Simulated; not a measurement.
All-electron atom: the europium ion Eu17+ in [Ar] 3d10 4s1.5 4p6 4d10 5p0.5 (fractional occupations, a model configuration).

All-electron calculation, scalar-relativistic Kohn-Sham, PBE, spin-polarised, spherical densities, finite nucleus; open shells are filled with parallel spins first (spin-orbit coupling, left out, can overturn this in heavy ions); Fermi nuclear charge, rms radius 5.1115 fm. Program: a radial shooting solver on a logarithmic mesh with Libxc functionals.

Energy parts (eV):
part                      energy
total                 -292296.25
kinetic                313286.71
electron-nucleus      -693346.62
Hartree                 93940.92
exchange-correlation    -6177.25

Orbitals (lengths in bohr, moments of r in powers of bohr; r(max) is where P^2 peaks; r(90%) holds 90 % of the orbital's charge):
orbital  occ.  eigenvalue (eV)      <r^2>  r(90%)   r(max)      <r^4>
1s up       1        -48769.94  0.0006793  0.0403  0.01420  1.225e-06
1s down     1        -48769.53  0.0006793  0.0403  0.01420  1.225e-06
2s up       1        -8349.251    0.01069   0.147  0.08056  0.0001963
2s down     1        -8348.983    0.01069   0.147  0.08056  0.0001963
2p up       3        -7483.476   0.008595   0.137  0.06513  0.0001461
2p down     3        -7483.177   0.008595   0.137  0.06513  0.0001461
3s up       1        -2157.659    0.07096   0.365   0.2288   0.007586
3s down     1        -2157.316    0.07095   0.365   0.2288   0.007583
3p up       3        -1888.109    0.07103   0.370   0.2244   0.007924
3p down     3        -1887.748    0.07102   0.370   0.2244   0.007920
3d up       5        -1527.811    0.05975   0.351   0.1838   0.006333
3d down     5        -1527.462    0.05974   0.351   0.1838   0.006329
4s up       1        -731.9653     0.3372   0.781   0.5192     0.1616
4s down   0.5        -730.8430     0.3373   0.781   0.5193     0.1616
4p up       3        -639.6219     0.3700   0.823   0.5385     0.1980
4p down     3        -638.5218     0.3701   0.823   0.5386     0.1980
4d up       5        -510.7914     0.4108   0.882   0.5507     0.2559
4d down     5        -509.7209     0.4108   0.882   0.5508     0.2558
4f up       0        -368.8501     0.4437   0.950   0.5101     0.3342
4f down     0        -367.8248     0.4431   0.949   0.5100     0.3331
5s up       0        -344.6373      1.255    1.48    1.045      2.131
5s down     0        -343.3036      1.251    1.48    1.045      2.113
5p up     0.5        -310.1995      1.415    1.57    1.109      2.722
5p down     0        -308.7670      1.408    1.57    1.109      2.691
5d up       0        -261.2795      1.688    1.73    1.209      3.926
5d down     0        -259.6465      1.673    1.72    1.207      3.860
6p up       0        -187.0343      3.793    2.54    1.922      19.06

The highest occupied level is 5p up at -310.20 eV. The configuration is held as typed, so some empty levels lie below it. Spin moment in Bohr magnetons: 1. The density falls to 0.001 e/bohr^3 at r = 1.93 bohr. The electron density at the nucleus is 6.045e+05 e/bohr^3 (large components only).

Time and hardware: the run behind this took 0.17 s (wall time) on one thread (processor not recorded).
